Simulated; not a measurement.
**Molecular dynamics of Cl2FGeH**

input.yaml

```yaml
crystal:
  periodic: [false, false, false]
  atoms:
    - { symbol: Ge, position_ang: [-0.05154, 0.0, 0.027924] }
    - { symbol: H, position_ang: [0.003164, 0.0, 1.554772] }
    - { symbol: F, position_ang: [1.568243, 0.0, -0.586718] }
    - { symbol: Cl, position_ang: [-1.013433, 1.757289, -0.741989] }
    - { symbol: Cl, position_ang: [-1.013433, -1.757289, -0.741989] }
basis:
  gaussian: { orbitals: def2-SVP }
hamiltonian:
  xc: b3lyp
md:
  timestep: 0.5
  n_steps: 150
  ensemble: nve
  temperature: 1500.0
  initial_velocities: maxwell_boltzmann
  seed: 796604
```

Run as:

```bash
$ dft run input.yaml --threads 1 --pin off --max-ram 2048MiB --backend cpu --events-out ev --progress --plain --runs-dir out
```

It starts from a relaxed structure.

Output, in part (one step line in 3, the closing report, with atoms numbered from 0):

```
md step     0: t =     0.00 fs  T =  1500.0 K  F+E_penalty+E_count = -84284.67084253 eV  E_kin = 0.581670 eV  conserved = -84284.08917254 eV  (29 SCF iters)
md step     3: t =     1.50 fs  T =  1472.6 K  F+E_penalty+E_count = -84284.66014961 eV  E_kin = 0.571028 eV  conserved = -84284.08912153 eV  (30 SCF iters)
md step     6: t =     3.00 fs  T =  1407.2 K  F+E_penalty+E_count = -84284.63472264 eV  E_kin = 0.545694 eV  conserved = -84284.08902839 eV  (24 SCF iters)
md step     9: t =     4.50 fs  T =  1333.5 K  F+E_penalty+E_count = -84284.60613401 eV  E_kin = 0.517117 eV  conserved = -84284.08901729 eV  (24 SCF iters)
md step    12: t =     6.00 fs  T =  1255.7 K  F+E_penalty+E_count = -84284.57600622 eV  E_kin = 0.486933 eV  conserved = -84284.08907360 eV  (24 SCF iters)
md step    15: t =     7.50 fs  T =  1156.5 K  F+E_penalty+E_count = -84284.53755455 eV  E_kin = 0.448477 eV  conserved = -84284.08907792 eV  (24 SCF iters)
md step    18: t =     9.00 fs  T =  1034.1 K  F+E_penalty+E_count = -84284.49002391 eV  E_kin = 0.401016 eV  conserved = -84284.08900839 eV  (24 SCF iters)
md step    21: t =    10.50 fs  T =   911.0 K  F+E_penalty+E_count = -84284.44222159 eV  E_kin = 0.353283 eV  conserved = -84284.08893835 eV  (25 SCF iters)
md step    24: t =    12.00 fs  T =   810.9 K  F+E_penalty+E_count = -84284.40337714 eV  E_kin = 0.314448 eV  conserved = -84284.08892881 eV  (23 SCF iters)
md step    27: t =    13.50 fs  T =   737.2 K  F+E_penalty+E_count = -84284.37483621 eV  E_kin = 0.285858 eV  conserved = -84284.08897797 eV  (25 SCF iters)
md step    30: t =    15.00 fs  T =   673.8 K  F+E_penalty+E_count = -84284.35030688 eV  E_kin = 0.261283 eV  conserved = -84284.08902372 eV  (25 SCF iters)
md step    33: t =    16.50 fs  T =   606.8 K  F+E_penalty+E_count = -84284.32431137 eV  E_kin = 0.235315 eV  conserved = -84284.08899630 eV  (25 SCF iters)
md step    36: t =    18.00 fs  T =   546.0 K  F+E_penalty+E_count = -84284.30066279 eV  E_kin = 0.211737 eV  conserved = -84284.08892548 eV  (25 SCF iters)
md step    39: t =    19.50 fs  T =   513.5 K  F+E_penalty+E_count = -84284.28807006 eV  E_kin = 0.199142 eV  conserved = -84284.08892834 eV  (25 SCF iters)
md step    42: t =    21.00 fs  T =   508.0 K  F+E_penalty+E_count = -84284.28600190 eV  E_kin = 0.196989 eV  conserved = -84284.08901258 eV  (25 SCF iters)
md step    45: t =    22.50 fs  T =   502.4 K  F+E_penalty+E_count = -84284.28387570 eV  E_kin = 0.194816 eV  conserved = -84284.08905945 eV  (25 SCF iters)
md step    48: t =    24.00 fs  T =   480.5 K  F+E_penalty+E_count = -84284.27534966 eV  E_kin = 0.186326 eV  conserved = -84284.08902398 eV  (25 SCF iters)
md step    51: t =    25.50 fs  T =   452.8 K  F+E_penalty+E_count = -84284.26457100 eV  E_kin = 0.175601 eV  conserved = -84284.08897014 eV  (25 SCF iters)
md step    54: t =    27.00 fs  T =   437.5 K  F+E_penalty+E_count = -84284.25860394 eV  E_kin = 0.169642 eV  conserved = -84284.08896228 eV  (25 SCF iters)
md step    57: t =    28.50 fs  T =   437.2 K  F+E_penalty+E_count = -84284.25854574 eV  E_kin = 0.169536 eV  conserved = -84284.08901023 eV  (25 SCF iters)
md step    60: t =    30.00 fs  T =   436.3 K  F+E_penalty+E_count = -84284.25824260 eV  E_kin = 0.169182 eV  conserved = -84284.08906010 eV  (24 SCF iters)
md step    63: t =    31.50 fs  T =   419.3 K  F+E_penalty+E_count = -84284.25163428 eV  E_kin = 0.162597 eV  conserved = -84284.08903681 eV  (24 SCF iters)
md step    66: t =    33.00 fs  T =   395.4 K  F+E_penalty+E_count = -84284.24227988 eV  E_kin = 0.153333 eV  conserved = -84284.08894691 eV  (26 SCF iters)
md step    69: t =    34.50 fs  T =   394.2 K  F+E_penalty+E_count = -84284.24177577 eV  E_kin = 0.152867 eV  conserved = -84284.08890865 eV  (28 SCF iters)
md step    72: t =    36.00 fs  T =   428.1 K  F+E_penalty+E_count = -84284.25496288 eV  E_kin = 0.165990 eV  conserved = -84284.08897270 eV  (25 SCF iters)
md step    75: t =    37.50 fs  T =   477.0 K  F+E_penalty+E_count = -84284.27400392 eV  E_kin = 0.184971 eV  conserved = -84284.08903261 eV  (25 SCF iters)
md step    78: t =    39.00 fs  T =   520.8 K  F+E_penalty+E_count = -84284.29098019 eV  E_kin = 0.201963 eV  conserved = -84284.08901705 eV  (25 SCF iters)
md step    81: t =    40.50 fs  T =   563.0 K  F+E_penalty+E_count = -84284.30730664 eV  E_kin = 0.218333 eV  conserved = -84284.08897340 eV  (24 SCF iters)
md step    84: t =    42.00 fs  T =   617.4 K  F+E_penalty+E_count = -84284.32837587 eV  E_kin = 0.239404 eV  conserved = -84284.08897173 eV  (24 SCF iters)
md step    87: t =    43.50 fs  T =   683.9 K  F+E_penalty+E_count = -84284.35421728 eV  E_kin = 0.265185 eV  conserved = -84284.08903179 eV  (25 SCF iters)
md step    90: t =    45.00 fs  T =   741.8 K  F+E_penalty+E_count = -84284.37675535 eV  E_kin = 0.287646 eV  conserved = -84284.08910901 eV  (25 SCF iters)
md step    93: t =    46.50 fs  T =   765.6 K  F+E_penalty+E_count = -84284.38600768 eV  E_kin = 0.296884 eV  conserved = -84284.08912405 eV  (28 SCF iters)
md step    96: t =    48.00 fs  T =   751.1 K  F+E_penalty+E_count = -84284.38031079 eV  E_kin = 0.291254 eV  conserved = -84284.08905725 eV  (25 SCF iters)
md step    99: t =    49.50 fs  T =   719.7 K  F+E_penalty+E_count = -84284.36808938 eV  E_kin = 0.279080 eV  conserved = -84284.08900926 eV  (24 SCF iters)
md step   102: t =    51.00 fs  T =   686.6 K  F+E_penalty+E_count = -84284.35530604 eV  E_kin = 0.266254 eV  conserved = -84284.08905191 eV  (24 SCF iters)
md step   105: t =    52.50 fs  T =   639.4 K  F+E_penalty+E_count = -84284.33705837 eV  E_kin = 0.247961 eV  conserved = -84284.08909771 eV  (24 SCF iters)
md step   108: t =    54.00 fs  T =   564.1 K  F+E_penalty+E_count = -84284.30781049 eV  E_kin = 0.218749 eV  conserved = -84284.08906114 eV  (24 SCF iters)
md step   111: t =    55.50 fs  T =   472.7 K  F+E_penalty+E_count = -84284.27226313 eV  E_kin = 0.183286 eV  conserved = -84284.08897729 eV  (24 SCF iters)
md step   114: t =    57.00 fs  T =   393.4 K  F+E_penalty+E_count = -84284.24148032 eV  E_kin = 0.152556 eV  conserved = -84284.08892467 eV  (24 SCF iters)
md step   117: t =    58.50 fs  T =   344.8 K  F+E_penalty+E_count = -84284.22266091 eV  E_kin = 0.133723 eV  conserved = -84284.08893808 eV  (24 SCF iters)
md step   120: t =    60.00 fs  T =   323.1 K  F+E_penalty+E_count = -84284.21428646 eV  E_kin = 0.125299 eV  conserved = -84284.08898713 eV  (24 SCF iters)
md step   123: t =    61.50 fs  T =   313.0 K  F+E_penalty+E_count = -84284.21037849 eV  E_kin = 0.121382 eV  conserved = -84284.08899645 eV  (23 SCF iters)
md step   126: t =    63.00 fs  T =   313.1 K  F+E_penalty+E_count = -84284.21033811 eV  E_kin = 0.121407 eV  conserved = -84284.08893135 eV  (22 SCF iters)
md step   129: t =    64.50 fs  T =   344.9 K  F+E_penalty+E_count = -84284.22261123 eV  E_kin = 0.133730 eV  conserved = -84284.08888099 eV  (24 SCF iters)
md step   132: t =    66.00 fs  T =   423.8 K  F+E_penalty+E_count = -84284.25328001 eV  E_kin = 0.164342 eV  conserved = -84284.08893824 eV  (23 SCF iters)
md step   135: t =    67.50 fs  T =   531.3 K  F+E_penalty+E_count = -84284.29505653 eV  E_kin = 0.206026 eV  conserved = -84284.08903086 eV  (23 SCF iters)
md step   138: t =    69.00 fs  T =   636.5 K  F+E_penalty+E_count = -84284.33588249 eV  E_kin = 0.246833 eV  conserved = -84284.08904959 eV  (23 SCF iters)
md step   141: t =    70.50 fs  T =   731.5 K  F+E_penalty+E_count = -84284.37266574 eV  E_kin = 0.283658 eV  conserved = -84284.08900816 eV  (23 SCF iters)
md step   144: t =    72.00 fs  T =   828.9 K  F+E_penalty+E_count = -84284.41039754 eV  E_kin = 0.321415 eV  conserved = -84284.08898271 eV  (23 SCF iters)
md step   147: t =    73.50 fs  T =   936.7 K  F+E_penalty+E_count = -84284.45224382 eV  E_kin = 0.363227 eV  conserved = -84284.08901671 eV  (23 SCF iters)
md step   150: t =    75.00 fs  T =  1043.1 K  F+E_penalty+E_count = -84284.49359942 eV  E_kin = 0.404513 eV  conserved = -84284.08908674 eV  (26 SCF iters)
Total energy: -84284.49380653 eV, -3097.3980173080 hartree
Atom 0 at    -0.086040     0.031600    -0.032390 Å, force     0.397529    -0.515506     1.971992 eV/Å
Atom 1 at    -0.065311     0.124653     1.513120 Å, force    -0.016447    -0.136689    -0.275761 eV/Å
Atom 2 at     1.542474    -0.149799    -0.519723 Å, force     0.815134     0.326599    -0.451019 eV/Å
Atom 3 at    -1.007776     1.773304    -0.687282 Å, force    -0.515954     1.088434    -0.808198 eV/Å
Atom 4 at    -0.932650    -1.761311    -0.707843 Å, force    -0.680262    -0.762838    -0.437013 eV/Å
Dipole moment:    -0.188686     0.092017     0.214008 e Å
```

All steps were run. The conserved energy stayed within 0.059 meV per atom of its start (net change 0.017 meV per atom), so the integration is sound. A run of 0.075 ps of so small a system gives no equilibrium averages.

The same pairs are bonded in the first frame and the last. Pairs count as bonded within 1.25 times the sum of covalent radii (0.12 Å more for H–H).

Last frame:

```xyz
5
Properties=species:S:1:pos:R:3
Ge -0.086 0.032 -0.032
H -0.065 0.125 1.513
F 1.542 -0.150 -0.520
Cl -1.008 1.773 -0.687
Cl -0.933 -1.761 -0.708
```

Run time: 8.9 min on 1 thread of Arm Neoverse V1, with other jobs on the host, peak memory 0.18 GiB.
